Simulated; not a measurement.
Reactions of C₂H₇AlSe (`[CH3][Al]([CH3])[SeH]`).

Gas-phase electronic energies from the program, PBE0-D4/def2-TZVP geometries. CBS: MP2 limit from def2 TZ/QZ plus the TZ coupled-cluster correction, frozen cores. This one scheme is used for every species. DFT in def2-TZVPP. Elements past krypton have def2 core potentials. For In, Se, Sn outer-core shells are correlated without core-valence functions, which leaves a few kJ/mol of doubt a bond. Scalar relativity is left out up to krypton. Each species was taken in one conformer, which may not be the lowest. Close contacts that the SMILES don't draw, and that count in the energies: Cl···Al 2.50 Å in `[CH3][Al]([CH3])[CH2]Cl`; Cl···Al 2.55 Å in `[CH3][Al]([CH3])[O]BCl`.

| reaction | CCSD(T)/CBS(def2) (kcal/mol) |
| --- | --- |
| `[CH3][Al]([CH3])[SeH]` + `OB(O)O` → `[CH3][Al]([CH3])[O]B(O)O` + H₂Se | -4.1 |
| `[CH3][Al]([CH3])[SeH]` + `[OH][SnH2][F]` → `[OH][SnH2][SeH]` + `[CH3][Al]([CH3])[F]` | ? |
| `[CH3][Al]([CH3])[SeH]` + `BN` → `B[NH][Al]([CH3])[CH3]` + H₂Se | ? |
| `[CH3][Al]([CH3])[SeH]` + `[F][InH][F]` → `[F][In]([F])[SeH]` + `[CH3][AlH][CH3]` | 8.6 |
| `[CH3][Al]([CH3])[SeH]` + `C=C(CCl)[SiH2]F` → `C=C([SeH])[SiH2]F` + `[CH3][Al]([CH3])[CH2]Cl` | 30.4 |
| `[CH3][Al]([CH3])[SeH]` + `C=COC` → `[CH3][AlH][CH3]` + `CO/C=C\[SeH]` | 44.9 |
| `[CH3][Al]([CH3])[SeH]` + `N[CH](F)[SnH3]` → `[CH3][Al]([CH3])[SnH3]` + `NC(F)[SeH]` | 25.1 |
| `[CH3][Al]([CH3])[SeH]` + `COBCl` → `[CH3][Al]([CH3])[O]BCl` + `C[SeH]` | -19.1 |
| `[CH3][Al]([CH3])[SeH]` + `CCSB(O)O` → `[CH3][Al]([CH3])[S]B(O)O` + `CC[SeH]` | ? |
| `[CH3][Al]([CH3])[SeH]` + `OB(O)S` → `[CH3][Al]([CH3])[S]B(O)O` + H₂Se | 2.9 |

(1) Fill in the missing values. (Best estimate.)

Largest T1 diagnostic: 0.017, for `[F][InH][F]`.

Answers

(1) The program gave: `[CH3][Al]([CH3])[SeH]` + `[OH][SnH2][F]` → `[OH][SnH2][SeH]` + `[CH3][Al]([CH3])[F]`: -20.4 kcal/mol; `[CH3][Al]([CH3])[SeH]` + `BN` → `B[NH][Al]([CH3])[CH3]` + H₂Se: +11.7 kcal/mol; `[CH3][Al]([CH3])[SeH]` + `CCSB(O)O` → `[CH3][Al]([CH3])[S]B(O)O` + `CC[SeH]`: +3.8 kcal/mol.

Wall times of runs on species here (3 to 15 atoms): PBE0-D4/def2-TZVPP single point (27 runs), 0.56 to 7.5 s each on 2 to 4 threads, plus one NVIDIA H100 GPU for 5 of the runs; PBE0-D4/def2-TZVP relaxation (27 runs), 3.3 s to 2.2 min each on 2 to 4 threads, plus one NVIDIA H100 GPU for 5 of the runs; CCSD(T)/def2-TZVPP single point (27 runs), 1.4 s to 4.9 min each on 2 to 4 threads, plus one NVIDIA H100 GPU for 8 of the runs; PBE0-D4/def2-TZVP vibrational analysis (15 runs), 4.5 s to 2.9 min each on 2 to 4 threads. They ran on various AMD EPYC, Arm Neoverse and Intel Xeon processors (where recorded). Some hosts and some GPUs were shared, and the program was a development build.
